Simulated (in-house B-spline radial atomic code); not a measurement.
Successive ionisation energies of hassium; each step leads to the configuration of the next row (after the last: bare). Dirac energy differences include first-order Breit, QED and recoil terms. NIST's values go from ground level to ground level; the uncertainty of those that are theory runs from under 0.1 % in few-electron ions to several per cent in heavy many-electron ones. Computed with a radial B-spline atomic code at the basis-set limit: Dirac-Hartree-Fock, average of the configuration, finite nuclei.

For ions that NIST doesn't list, the configuration is carried over from the isoelectronic series.

```json
{"ion": "Hs95+", "configuration": "[Ne] 3s2 3p1", "ionisation energy (eV)": "16065.9", "tabulated value (eV)": "17700", "tabulated kind": "tabulated theory", "computed minus tabulated (eV)": "-1634", "highest orbital": "3p3/2", "largest mean radius (bohr)": "0.11714"}
{"ion": "Hs96+", "configuration": "[Ne] 3s2", "ionisation energy (eV)": "?", "tabulated value (eV)": "?", "tabulated kind": "tabulated theory", "computed minus tabulated (eV)": "?", "highest orbital": "?", "largest mean radius (bohr)": "?"}
{"ion": "Hs97+", "configuration": "[Ne] 3s1", "ionisation energy (eV)": "?", "tabulated value (eV)": "?", "tabulated kind": "tabulated theory", "computed minus tabulated (eV)": "?", "highest orbital": "?", "largest mean radius (bohr)": "?"}
{"ion": "Hs98+", "configuration": "[He] 2s2 2p6", "ionisation energy (eV)": "?", "tabulated value (eV)": "?", "tabulated kind": "tabulated theory", "computed minus tabulated (eV)": "?", "highest orbital": "?", "largest mean radius (bohr)": "?"}
{"ion": "Hs99+", "configuration": "[He] 2s2 2p5", "ionisation energy (eV)": "39509.7", "tabulated value (eV)": "36400", "tabulated kind": "tabulated theory", "computed minus tabulated (eV)": "3110", "highest orbital": "2p3/2", "largest mean radius (bohr)": "0.045399"}
{"ion": "Hs100+", "configuration": "[He] 2s2 2p4", "ionisation energy (eV)": "40093.1", "tabulated value (eV)": "37000", "tabulated kind": "tabulated theory", "computed minus tabulated (eV)": "3093", "highest orbital": "2p3/2", "largest mean radius (bohr)": "0.045172"}
{"ion": "Hs101+", "configuration": "[He] 2s2 2p3", "ionisation energy (eV)": "40680.9", "tabulated value (eV)": "37500", "tabulated kind": "tabulated theory", "computed minus tabulated (eV)": "3181", "highest orbital": "2p3/2", "largest mean radius (bohr)": "0.044947"}
{"ion": "Hs102+", "configuration": "[He] 2s2 2p2", "ionisation energy (eV)": "41273.0", "tabulated value (eV)": "47300", "tabulated kind": "tabulated theory", "computed minus tabulated (eV)": "-6027", "highest orbital": "2p3/2", "largest mean radius (bohr)": "0.044723"}
{"ion": "Hs103+", "configuration": "[He] 2s2 2p1", "ionisation energy (eV)": "41869.6", "tabulated value (eV)": "48100", "tabulated kind": "tabulated theory", "computed minus tabulated (eV)": "-6230", "highest orbital": "2p3/2", "largest mean radius (bohr)": "0.044502"}
{"ion": "Hs104+", "configuration": "[He] 2s2", "ionisation energy (eV)": "49037.7", "tabulated value (eV)": "49000", "tabulated kind": "tabulated theory", "computed minus tabulated (eV)": "38", "highest orbital": "2s1/2", "largest mean radius (bohr)": "0.041837"}
{"ion": "Hs105+", "configuration": "[He] 2s1", "ionisation energy (eV)": "49650.5", "tabulated value (eV)": "-", "tabulated kind": "-", "computed minus tabulated (eV)": "-", "highest orbital": "2s1/2", "largest mean radius (bohr)": "0.041687"}
{"ion": "Hs106+", "configuration": "1s2", "ionisation energy (eV)": "191786.9", "tabulated value (eV)": "191784", "tabulated kind": "tabulated theory", "computed minus tabulated (eV)": "3", "highest orbital": "1s1/2", "largest mean radius (bohr)": "0.010462"}
{"ion": "Hs107+", "configuration": "1s1", "ionisation energy (eV)": "194908.5", "tabulated value (eV)": "194911", "tabulated kind": "tabulated theory", "computed minus tabulated (eV)": "-2", "highest orbital": "1s1/2", "largest mean radius (bohr)": "0.010407"}
```

Question: Fill in the row of Hs96+.

Answer: ionisation energy (eV): 18204.1; tabulated value (eV): 18200; computed minus tabulated (eV): 4; highest orbital: 3s1/2; largest mean radius (bohr): 0.10689.

Question: Fill in the row of Hs97+.

Answer: ionisation energy (eV): 18434.0; tabulated value (eV): 18400; computed minus tabulated (eV): 34; highest orbital: 3s1/2; largest mean radius (bohr): 0.10656.

Question: Fill in the row of Hs98+.

Answer: ionisation energy (eV): 38930.7; tabulated value (eV): 35900; computed minus tabulated (eV): 3031; highest orbital: 2p3/2; largest mean radius (bohr): 0.045629.

Question: Where is the largest jump?

Answer: From Hs105+ to Hs106+, by a factor of 3.86 (49650 to 191790 eV); the highest orbital goes from 2s1/2 to 1s1/2.

Where a p, d or f electron is removed, the computed value is a mean over both j, so it misses the tabulated one by a part of the spin-orbit splitting; averaging over terms and missing correlation add to the gap, relatively most at low charge.

Cost: 13 timed runs behind this needed 0.09 to 0.72 s of wall time each (median 0.37 s), on one thread (processor not recorded).
